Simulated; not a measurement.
Reactions of C$_{2}$H$_{9}$OSbSi (`CC[O][SbH][SiH3]`).

Computed with an electronic-structure code on PBE0-D4/def2-TZVP structures; ΔE is electronic, products minus reactants. CBS: MP2 limit from def2 TZ/QZ plus the TZ coupled-cluster correction, frozen cores. This one scheme is used for every species. Double bonds are as drawn, so ΔE can hold a change between cis and trans. Functionals use def2-TZVPP. B3LYP here is the variant with VWN-RPA as its local correlation; programs differ in this. Elements past krypton have def2 core potentials. For Sb, Se outer-core shells are correlated without core-valence functions, which leaves a few kJ/mol of doubt a bond. Scalar relativity is left out up to krypton. Each species was taken in one conformer, which may not be the lowest.

```
                                                                        reaction  PBE0-D4 (kcal/mol)  B3LYP-D4 (kcal/mol)  r2SCAN-D4 (kcal/mol)
  `CC[O][SbH][SiH3]` + `C/C=C/C(=O)OCC` → `CC[O][Sb]([SiH3])[O]CC` + `C/C=C\C=O`                 6.8                  3.6                   6.3
`CC[O][SbH][SiH3]` + `[OH][Al]([F])[F]` → `C[O][Al]([F])[F]` + `C[O][SbH][SiH3]`                17.6                 16.1                  17.7
                 `CC[O][SbH][SiH3]` + `OC(F)Cl` → `[SiH3][SbH][Cl]` + `CCOC(O)F`               -24.0                -22.7                 -22.6
             `CC[O][SbH][SiH3]` + `F[SiH2]Cl` → `[F][SbH][SiH3]` + `CCO[SiH2]Cl`                 0.1                 -0.2                   0.3
  `CC[O][SbH][SiH3]` + `[OH][SbH][SiH3]` → `C[O][SbH][SiH3]` + `C[O][SbH][SiH3]`                16.4                 14.9                  16.4
               `CC[O][SbH][SiH3]` + `N=C[SeH]` → `CC[Se]C=N` + `[OH][SbH][SiH3]`               -11.7                -10.6                 -12.0
 `CC[O][SbH][SiH3]` + `CO[Si](O)(F)Cl` → `CC[O][SbH][O]C` + `O[Si](F)([SiH3])Cl`                25.9                 25.3                  26.1
```

(1) Give the CCSD(T)/CBS values in the same order. (An estimate is asked.)

Largest T1 diagnostic: 0.014, for `[F][SbH][SiH3]`.

Results:

(1) Computed: 2.6, 18.8, -22.6, 1.7, 17.0, -12.4, 26.3 kcal/mol.

Wall times of runs on species here (5 to 21 atoms): PBE0-D4/def2-TZVPP single point (19 runs), 0.9 to 8 s each on 2 to 4 threads, plus one NVIDIA H100 GPU for 5 of the runs; r2SCAN-D4/def2-TZVPP single point (19 runs), 1.4 to 11 s each on 2 to 4 threads, plus one NVIDIA H100 GPU for 5 of the runs; PBE0-D4/def2-TZVP relaxation (19 runs), 6 s to 2 min each on 2 to 4 threads, plus one NVIDIA H100 GPU for 5 of the runs; PBE0-D4/def2-TZVP vibrational analysis (13 runs), 21 s to 5.1 min each on 2 to 4 threads. They ran on various AMD EPYC, Arm Neoverse and Intel Xeon processors (where recorded). Some hosts and some GPUs were shared, so the times are rough. The program was a development build.
